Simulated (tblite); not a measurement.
C5H14N2Si2.
Numbering: `[CH3:1][C:2]([CH3:3])([SiH2:4][NH2:5])[SiH2:6][CH2:7][C:8]#[N:9]` (hydrogens: H10, H11, H12 on C1; H13, H14, H15 on C3; H16, H17 on Si4; H18, H19 on N5; H20, H21 on Si6; H22, H23 on C7)

Structure used (GFN2-xTB), in Å, numbered top down from 1:
```
atom  x, y, z in Å
C1    -0.668   -0.995   -1.277
C2    -0.436   -0.438    0.131
C3    -1.177   -1.332    1.128
Si4   -1.116    1.349    0.236
N5    -2.775    1.295   -0.222
Si6    1.419   -0.513    0.571
C7     2.413    0.646   -0.587
C8     3.789    0.621   -0.218
N9     4.887    0.582    0.102
H10   -1.729   -0.982   -1.520
H11   -0.149   -0.403   -2.028
H12   -0.319   -2.026   -1.351
H13   -2.240   -1.382    0.893
H14   -1.070   -0.962    2.145
H15   -0.788   -2.350    1.101
H16   -0.507    2.224   -0.769
H17   -0.841    1.868    1.586
H18   -3.385    0.624    0.217
H19   -3.264    2.167   -0.338
H20    1.649   -0.082    1.955
H21    1.930   -1.879    0.389
H22    2.046    1.668   -0.508
H23    2.326    0.327   -1.626
```

Computed with GFN2-xTB (tblite): harmonic, unscaled wavenumbers at the GFN2-xTB geometry, gas phase. Errors from tens to a few hundred cm⁻¹ against measured bands are possible. Modes of hydrogen on silicon can be 10 to 20 % off. One conformer, not necessarily the lowest.

Harmonic wavenumbers (cm⁻¹): 29.2, 39.7, 60.4, 83.5, 136.2, 157.8, 195.6, 209.1, 220.4, 250.7, 263.1, 288.4, 321.9, 347.6, 376.2, 449.8, 463.7, 508.6, 533.4, 552.5, 587.6, 608.3, 716.4, 721.7, 728.1, 751.2, 776.0, 776.9, 793.9, 830.5, 901.2, 956.4, 975.5, 1022.8, 1030.0, 1078.1, 1143.3, 1157.0, 1171.7, 1192.9, 1410.6, 1415.9, 1429.8, 1501.7, 1510.5, 1515.5, 1518.9, 1529.7, 2171.5, 2221.7, 2244.9, 2249.1, 2400.8, 2984.5, 2986.1, 2988.8, 2992.1, 3002.7, 3012.5, 3024.0, 3025.9, 3474.7, 3508.0.

A = 2153, B = 572.5, C = 519.3 MHz; mass 158.070 u (most abundant isotopes); point group C1, symmetry number 1.

Problem. What is the zero-point energy?

Solution. ½Σν̃ = 38764 cm⁻¹ = 110.83 kcal/mol.

Problem. What is S at 298.15 K and 1 bar for an ideal gas of classical rigid rotors and harmonic oscillators?

Solution. Translation 41.11, rotation 30.60, vibration 46.45: S = 118.2 cal/(mol K).

Problem. And Cp and H(298.15 K) − H(0)?

Solution. Cp = 53.04 cal/(mol K), of which vibrations give 45.09 (their classical limit is 63 R = 125.2); H(298.15 K) − H(0) = 9.44 kcal/mol without the zero-point energy, 7.07 from vibrations.

Problem. What must be added to the electronic energy to get the Gibbs energy at 298.15 K and 1 bar?

Solution. ZPE + [H(298.15 K) − H(0)] − T·S = 110.83 + 9.44 − 35.23 = 85.04 kcal/mol.

Problem. How do the functions run with temperature in this model?

Solution. 
| T (K) | S (cal/(mol K)) | Cp (cal/(mol K)) | H − H(0) (kcal/mol) | G − H(0) (kcal/mol) | ln q(vib) |
| --- | --- | --- | --- | --- | --- |
| 100 | 77.8 | 24.7 | 1.62 | -6.17 | 3.31 |
| 200 | 99.7 | 39.9 | 4.86 | -15.08 | 7.46 |
| 300 | 118.5 | 53.3 | 9.54 | -26.01 | 11.52 |
| 500 | 150.8 | 73.8 | 22.38 | -53.04 | 19.23 |
| 800 | 190.1 | 93.1 | 47.65 | -104.41 | 29.65 |
| 1000 | 211.8 | 101.7 | 67.17 | -144.65 | 35.87 |

q(vib) and H(0) count from the zero-point level.

Problem. Blend soft modes into free rotors: weight 1/[1 + (100 cm⁻¹/ν̃)⁴] for the oscillator and the rest for a rotor with moment μB/(μ + B), μ = h/(8π²ν), B = 10⁻⁴⁴ kg m². What vibrational entropy results?

Solution. 41.66 cal/(mol K) in place of 46.45, which changes −T·S at 298.15 K by +1.43 kcal/mol.

Problem. Which modes carry the vibrational entropy at 298.15 K?

Solution. 29.2 cm⁻¹: 5.88; 39.7 cm⁻¹: 5.27; 60.4 cm⁻¹: 4.44; 83.5 cm⁻¹: 3.81; 136.2 cm⁻¹: 2.86; 157.8 cm⁻¹: 2.58 cal/(mol K); the other 57 give 21.61 together.

Hindered rotation and anharmonicity are outside this model. Other conformers, if any are populated, would add a mixing term that is left out. The structure is chiral; the term R ln 2 for an equal mix with its mirror image is left out.

Run time: the GFN2-xTB harmonic vibrations run behind this (23 atoms in its input) needed 2.1 s (wall time) on one thread of Arm Neoverse N1. The host was shared with other jobs.
